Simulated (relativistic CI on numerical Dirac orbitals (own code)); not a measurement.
# Electric-dipole transitions in At⁴⁷⁺

These numbers are calculated, not measured: Dirac-Coulomb-Breit CI, KLI orbitals optimised for each configuration, model QED (radiative potential, 1s self-energy scaled to tabulated hydrogen-like ionisation energies), unscaled Slater integrals (own radial code, finite nucleus).

Configurations in the expansion (outside the closed core [Ar] 3d10): 4s²4p⁶4d², 4s²4p⁶4d4f, 4s²4p⁵4d³, 4s²4p⁵4d²4f, 4s4p⁶4d³, 4s4p⁶4d²4f, 4s²4p⁶4d5s, 4s²4p⁶4f5s, 4s²4p⁶4d5p, 4s²4p⁶4f², 4s²4p⁵4f³, 4s4p⁶4f³, 4s²4p⁶4f5p, 4s²4p⁵4f²5p, 4s4p⁶4f²5p. Double excitations out of closed p, d and f shells are left out; levels of such configurations are missing from the list, as are those of other unlisted configurations, and high levels can miss mixing partners.

```csv
λ vac (Å),Lower,Upper,A (s⁻¹),gf,Branching (%)
28.771,4s²4p⁶4d² ³F2 [1],4s²4p⁵4d³ ³D°1 [103],5.75e+12,2.14e+00,65.4
29.318,4s²4p⁶4d² ¹G4 [6],4s²4p⁵4d³ ¹G°4 [117],4.33e+12,5.02e+00,77.8
29.338,4s²4p⁶4d² ¹G4 [6],4s²4p⁵4d³ ¹F°3 [115],3.94e+12,3.55e+00,72.2
29.555,4s²4p⁶4d² ¹D2 [8],4s²4p⁵4d³ ³D°3 [172],3.63e+12,3.33e+00,72.2
29.574,4s²4p⁶4d² ¹D2 [8],4s²4p⁵4d³ ³P°2 [171],4.84e+12,3.17e+00,99.9
29.589,4s²4p⁶4d² ³F4 [7],4s²4p⁵4d³ ³D°3 [164],3.89e+12,3.58e+00,70.2
29.603,4s²4p⁶4d² ³F3 [3],4s²4p⁵4d³ ³D°2 [110],3.33e+12,2.19e+00,76.0
29.666,4s²4p⁶4d² ³F4 [7],4s²4p⁵4d³ ³G°5 [161],5.08e+12,7.37e+00,99.4
29.722,4s²4p⁶4d² ³F4 [7],4s²4p⁵4d³ ³F°4 [159],5.34e+12,6.36e+00,99.8
30.351,4s²4p⁶4d² ³F2 [1],4s²4p⁵4d³ ³F°2 [102],4.47e+12,3.09e+00,99.7
31.409,4s²4p⁶4d² ¹G4 [6],4s²4p⁵4d³ ³I°5 [109],1.65e+12,2.69e+00,99.7
39.811,4s²4p⁶4d² ³F2 [1],4s²4p⁶4d4f ³G°3 [73],2.67e+12,4.44e+00,87.1
40.325,4s²4p⁶4d² ³F2 [1],4s²4p⁶4d4f ³G°3 [70],1.15e+12,1.95e+00,62.8
40.889,4s²4p⁶4d² ³F3 [3],4s²4p⁶4d4f ³F°3 [89],1.27e+12,2.23e+00,45.5
40.949,4s²4p⁶4d² ³F3 [3],4s²4p⁶4d4f ³G°4 [88],1.81e+12,4.10e+00,63.5
41.560,4s²4p⁶4d² ³P2 [4],4s²4p⁶4d4f ³F°3 [89],1.44e+12,2.61e+00,51.5
41.629,4s²4p⁶4d² ¹G4 [6],4s²4p⁶4d4f ³G°5 [91],2.06e+12,5.90e+00,94.5
45.191,4s²4p⁶4d² ³F4 [7],4s²4p⁵4d³ ³F°4 [97],1.83e+12,5.06e+00,99.6
45.312,4s²4p⁶4d² ¹D2 [8],4s²4p⁵4d³ ³D°3 [99],1.38e+12,2.98e+00,78.8
45.442,4s²4p⁶4d² ³F4 [7],4s²4p⁶4d4f ¹H°5 [95],1.15e+12,3.92e+00,84.2
```

Terms are leading LS components. Brackets give the number of a level in order of energy, since labels repeat. The list gives strong lines, with weight on those to low levels, without lines whose two gauges differ by over a factor of 2.5, among the lowest 200 of 1718 levels, so that lines to higher ones, which can be the strongest, are missing. Levels whose partners in the same complex of configurations lie outside the list can be far off, and so can their lines. Rates are taken at the computed energies, electric ones in the length gauge.

At this charge energies of transitions that change n are usually good to better than 1 %, and those within a shell (Δn = 0) to a few per cent.

LS names give the leading component of a level, which can be under half, so a name can repeat, a term be missing and a line seem to break the LS rules.

Run time: the calculation behind this needed 1.5 s of wall time on one thread of Arm Neoverse V1. The host was shared, so the time is rough.
